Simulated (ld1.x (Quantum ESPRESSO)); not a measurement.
Th: RRKJ pseudisation with BLYP, scalar-relativistic reference atom.

ld1.x (Quantum ESPRESSO) 7.5 input, shortened:

```
&input
   title='Th', zed=90., rel=1, dft='BLYP', iswitch=3,
   config='[Rn] 5f0 6d2 7s1.5 7p0.5'
 /
 &inputp
   pseudotype=2, tm=.false., lloc=0,
   nlcc=.false.
 /
4
6P  2  1   6.00   0.00  2.25  2.25  0.0
6D  3  2   2.00   0.00  2.80  2.80  0.0
5F  4  3   0.00   0.00  1.65  1.65  0.0
7S  1  0   1.50   0.00  3.15  3.15  0.0
 &test
   configts(1)='5f0 6p6 6d2 7s1.5 7p0.5'
 /
```

Occupied shells without a wave of their own: 7p. They enter only through the test configuration that unscreens the potential.

Problem. Is a potential produced?

Solution. No. ld1.x (Quantum ESPRESSO) 7.5 stopped with "compute_chi: n is too large": near the origin the numerical χ = (ε − T − V_loc)φ did not join its small-r series within 0.05 bohr.

Cost: the calculation behind this lasted 0.12 s of wall time on one thread (processor not recorded).
